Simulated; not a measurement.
Md2+, 99 electrons, occupied as [Rn] 5f12 7p1 (not the ground configuration).

Calculated with a radial shooting solver on a logarithmic mesh with Libxc functionals: scalar-relativistic Kohn-Sham, PBEsol, spin-unpolarised, spherical densities, point nucleus.

Energy parts (hartree):
| part | energy |
|---|---|
| total | -35644.5592 |
| kinetic | 44076.4419 |
| electron-nucleus | -92167.2712 |
| Hartree | 12998.7811 |
| exchange-correlation | -552.5110 |

Orbitals (lengths in bohr, moments of r in powers of bohr):
| orbital | occ. | eigenvalue (hartree) | <1/r> | <r^2> |
|---|---|---|---|---|
| 1s | 2 | -5390.046 | 148.1 | 0.0001976 |
| 2s | 2 | -1046.470 | 34.90 | 0.002918 |
| 2p | 6 | -834.7825 | 27.26 | 0.002775 |
| 3s | 2 | -272.3862 | 12.70 | 0.01876 |
| 3p | 6 | -214.9425 | 10.60 | 0.02106 |
| 3d | 10 | -172.7114 | 9.711 | 0.01770 |
| 4s | 2 | -73.58688 | 5.562 | 0.08496 |
| 4p | 6 | -54.93188 | 4.738 | 0.1024 |
| 4d | 10 | -38.84313 | 4.272 | 0.1106 |
| 4f | 14 | -22.67255 | 3.933 | 0.1041 |
| 5s | 2 | -17.62716 | 2.582 | 0.3442 |
| 5p | 6 | -11.62435 | 2.179 | 0.4478 |
| 5d | 10 | -6.08173 | 1.833 | 0.6019 |
| 5f | 12 | -1.04741 | 1.283 | 1.300 |
| 6s | 2 | -3.11539 | 1.097 | 1.644 |
| 6p | 6 | -1.71616 | 0.8436 | 2.634 |
| 7p | 1 | -0.45456 | 0.3088 | 17.86 |

The highest occupied level is 7p at -12.369 eV. The density falls to 0.001 e/bohr^3 at r = 4.59 bohr. Summed over all electrons, <r^2> = 65.65 bohr^2, which gives a Langevin (diamagnetic) susceptibility term of -52 x 10^-6 cm^3/mol.

The run behind this took 0.17 s on one thread (processor not recorded).
